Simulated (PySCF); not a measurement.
CH₈GeOSSi.
SMILES: `C[S][GeH2][O][SiH3]`

Torsions of this conformer, `[CH3:1][S:2][GeH2:3][O:4][SiH3:5]`: C1–S2–Ge3–O4 -70°, S2–Ge3–O4–Si5 -30°.

The closed-shell ground state was solved at several levels (PySCF, density fitting, gas phase). One conformer (not necessarily the lowest) at the PBE0-D3(BJ)/def2-SVP geometry, without solvent, vibrations or thermal averaging. Relativistic effects, spin–orbit coupling among them, are left out although an element past zinc is present.

```tsv
level	basis functions	HOMO (eV)	LUMO (eV)	gap (eV)	dipole (D)
HF/pcSseg-2	333	-9.98	2.55	12.53	1.34
PBE0/pcSseg-1	163	-7.21	-0.03	7.18	1.30
```

Question: What might B3LYP/def2-SVPD (196 basis functions) give for the same quantities?

Answer: HOMO -6.95 eV, LUMO -0.48 eV, gap 6.47 eV, dipole 1.30 D.

Question: Over all these levels, which gives the widest orbital gap and which the narrowest?

Answer: HF/pcSseg-2 (Hartree–Fock, all exact exchange) has the widest, 12.53 eV, and B3LYP/def2-SVPD (global hybrid, 20 % exact exchange) the narrowest, 6.47 eV. Functional and basis both differ between the two, so the spread mixes both effects. The HOMO need not be the same orbital at Hartree–Fock and at DFT levels.

Question: How far do the dipole and the HOMO energy spread over the levels?

Answer: The dipole runs from 1.30 to 1.34 D (mean 1.32 D) and the HOMO from -9.98 to -6.95 eV.

Wall time of the runs with 13 atoms in the input: PBE0/pcSseg-1 NMR shielding, 22 s; HF/pcSseg-2 NMR shielding, 34 s; TDDFT B3LYP/def2-SVPD, 1.7 min. They ran on one thread of Arm Neoverse V2. This isn't a like-for-like benchmark. The hosts were shared with other jobs.
